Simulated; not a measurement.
Two structures of CH7ClOSi, closed shell, reached by relaxing down either side of one saddle point (PBE0-D4/def2-TZVP). Energies are electronic, without zero-point energy. Computed with an electronic-structure code (basis: def2-TZVPP and def2-QZVPP); correlated methods freeze the cores. Extrapolation: Hartree–Fock as exp(−7.88 √X), correlation as X^−2.97. First:

Si1  (-0.573, -0.470, -1.529)
H2  (0.586, 0.145, -2.207)
H3  (-0.202, -1.568, -0.610)
H4  (-1.509, 0.501, -0.927)
Cl5  (-1.654, -1.395, -3.048)
H6  (1.704, 0.494, 0.284)
O7  (0.774, 0.724, 0.352)
C8  (0.324, 0.442, 1.664)
H9  (0.869, 1.028, 2.410)
H10  (-0.729, 0.722, 1.704)
H11  (0.410, -0.623, 1.906)
(Å)

Second:

```
11
angstrom
Si -1.3993 -0.5329 -0.6189
H 2.9173 1.0062 -1.3159
H -1.6503 -1.9055 -0.1162
H -2.5116 0.3720 -0.2408
Cl -1.2789 -0.5965 -2.6529
H 2.2166 0.7649 -1.2177
O 0.0325 0.0342 -0.0807
C 0.3450 0.1811 1.2882
H 1.3715 0.5421 1.3610
H -0.3156 0.9078 1.7730
H 0.2726 -0.7734 1.8208
```

(1) Which bonds change from the first to the second?

(2) Give the saddle point's structure and its height above each. (To be estimated.)

T1 diagnostic: at most 0.012.

Answers

(1) SiH₃Cl ([SiH3][Cl]) + CH₄O ([CH3][OH]) → CH₅ClOSi ([CH3][O][SiH2][Cl]) + H₂; bonds formed: Si1–O7, H2–H6; bonds broken: Si1–H2, H6–O7.

(2) By the calculation: 158.9 kJ/mol above the first and 220.7 kJ/mol above the second (CCSD(T) at an estimated basis limit (MP2 extrapolated from triple and quadruple zeta, plus CCSD(T) − MP2 in triple zeta)).
```
11
angstrom
Si -0.5153 -0.4835 -1.0509
H 1.1079 -0.3038 -1.5816
H -0.2847 -1.9191 -0.7594
H -1.8089 -0.1442 -0.3867
Cl -1.1084 -0.1283 -3.0139
H 1.1965 0.1893 -0.6016
O 0.3971 0.5664 0.1292
C 0.2830 0.5548 1.5494
H 0.6865 1.4869 1.9430
H -0.7759 0.4770 1.8020
H 0.8221 -0.2956 1.9705
```

Labels in which every atom is bracketed show which atoms are joined, not bond orders.

For scale, one of the runs: CCSD(T)/def2-TZVPP, 244 basis functions, launched by `dft run in.yaml --threads 4 --pin off --events-out ev --progress --plain --max-ram 9574MiB`. Time: 110 s of wall clock on 4 CPU threads of an Arm Neoverse V1; the host was shared. Peak host memory: 4.7 GiB.
